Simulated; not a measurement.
Redistribution: 2 B(CH3)(SiH3)2 → B(SiH3)3 + B(CH3)2(SiH3)

Gas-phase species: B(CH3)(SiH3)2, singlet; B(SiH3)3, singlet; B(CH3)2(SiH3), singlet. The partners trade CH3 for SiH3; both sit on B, so the bond types are kept.

Shapes, held fixed at every level: PBE0-D4/def2-TZVP. Programs: an electronic-structure code. The zero-point and thermal change to 298 K, harmonic and unscaled (PBE0-D4/def2-TZVP), is +0.9 kJ/mol.

| level | kind | ΔH(298 K) (kJ/mol) | less CCSD(T)/CBS estimate |
| --- | --- | --- | --- |
| PBE0-D4/def2-TZVPP | global hybrid | -11.9 | +1.4 |
| wB97X-V/def2-TZVPP | range-separated hybrid | -11.8 | +1.5 |
| B2PLYP/def2-TZVPP | double hybrid | -11.9 | +1.4 |
| MP2/def2-TZVPP | perturbation theory | -13.0 | +0.3 |
| CCSD(T)/def2-SVP | coupled cluster or CI | -11.3 | +2.0 |
| CCSD(T)/def2-TZVPP | coupled cluster or CI | -12.9 | +0.4 |
| CCSD/def2-TZVPP | coupled cluster or CI | -13.1 | +0.2 |
| CCSD(T)/CBS estimate | coupled cluster or CI | -13.3 | 0.0 |

The highest level, CCSD(T)/CBS estimate, gives ΔH(298 K) = -13.3 kJ/mol; the levels span -13.3 to -11.3. The column of differences is taken from that level and isn't an error. No measured value is set beside it here. The CBS estimate extrapolates MP2 from def2-TZVPP and def2-QZVPP and adds CCSD(T) − MP2 in the triple-zeta set, cores frozen.

Timing: 21 timed runs behind this (inputs of 13 atoms) took 1.9 s to 2.3 min of wall time each (median 6 s), on 2 to 4 threads of AMD EPYC 7R13 or Arm Neoverse V2 (where recorded), plus one NVIDIA H100 GPU for 5 of the runs. Some hosts and some GPUs were shared, and the program was a development build.
